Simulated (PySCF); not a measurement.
**Low-lying terms of At⁷⁺ (astatine, charge +7)**

Ground state [Xe] 4f14 5d10, ¹S. Calculation: PySCF 2.14, in aug-cc-pVTZ-PP with ECP60MDF; a scalar-relativistic core potential. Vertical excitation energies in eV without spin-orbit coupling; excited terms of each kind are numbered among those the solver found. Frozen: 5s2 5p6.

```csv
term,leading excitation,EOM-EE-CCSD
1 3D,5d → s,31.202
1 1D,5d → s,32.343
1 3P°,5d → p,49.297
1 3F°,5d → p,50.032
1 1F°,5d → p,50.566
1 1D°,5d → p,51.303
1 1P°,5d → p,51.334
1 3D°,5d → p,51.349
1 3G,5d → d,71.689
1 1G,5d → d,72.020
2 3D,5d → d,72.071
```

The spin-orbit splitting of the hole, absent here, rivals or exceeds the spacing of these terms, so the LS terms are model states.

The solver can miss terms.
